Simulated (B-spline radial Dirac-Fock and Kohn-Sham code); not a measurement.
Method: Dirac-Fock energy differences between relaxed states, corrected for Breit and QED terms. Computed with a radial atomic solver. Correlation and solid-state effects are left out.

**Question.** Identify the element and charge state from the binding energies below (tabulated ground configuration; the least bound level is included).

```csv
level,binding energy (eV)
L1,35800.9
L2,34743.0
M2,9834.5
M3,7725.8
N1,3631.0
N5,2330.0
"O4,5",1113.1
```

**Answer.** Hs³³⁺: Z = 108 with 75 electrons, [Xe] 4f14 5d7.

**Question.** Identify the element and charge state from the binding energies below (tabulated ground configuration; the least bound level is included).

| level | binding energy (eV) |
| --- | --- |
| K | 45187.1 |
| L2 | 7017.8 |
| L3 | 6464.3 |
| M5 | 1033.1 |
| N1 | 345.4 |
| O3 | 25.53 |
| P1 | 4.62 |

**Answer.** Pm: Z = 61 with 61 electrons, [Xe] 4f5 6s2. The hydrogen-like estimate √(E/Ry) = 57.6 for the K level lies 3.4 below Z (screening lowers it, relativity raises it); the outermost level, at 4.62 eV, fixes the charge.

**Question.** An atom or ion in its tabulated ground configuration has these computed binding energies (the last is its least bound level). Which is it?

```tsv
level	binding energy (eV)
K	52134.0
L1	8852.9
N1	541.2
N3	426.6
N4	294.3
O2,3	137.1
N6,7	134.6
```

**Answer.** Tb⁸⁺: Z = 65 with 57 electrons, [Kr] 4d10 4f7 5s2 5p2. The hydrogen-like estimate √(E/Ry) = 61.9 for the K level lies 3.1 below Z (screening lowers it, relativity raises it); the outermost level, at 134.6 eV, fixes the charge.

**Question.** Identify the element and charge state from the binding energies below (tabulated ground configuration; the least bound level is included).

```tsv
level	binding energy (eV)
K	40454.5
L2	6178.5
M3	1201.3
M5	897.9
N2	250.4
N6,7	13.92
O4,5	9.88
```

**Answer.** Ce⁺: Z = 58 with 57 electrons, [Xe] 4f1 5d2. The hydrogen-like estimate √(E/Ry) = 54.5 for the K level lies 3.5 below Z (screening lowers it, relativity raises it); the outermost level, at 9.88 eV, fixes the charge.

**Question.** An atom or ion in its tabulated ground configuration has these computed binding energies (the last is its least bound level). Which is it?

```csv
level,binding energy (eV)
2s,21361.4
3p3/2,5400.7
3d3/2,4857.9
4s,2629.4
4p1/2,2474.1
4d5/2,1965.5
4f,1663.6
```

**Answer.** Ac³⁸⁺: Z = 89 with 51 electrons, [Kr] 4d10 4f5.
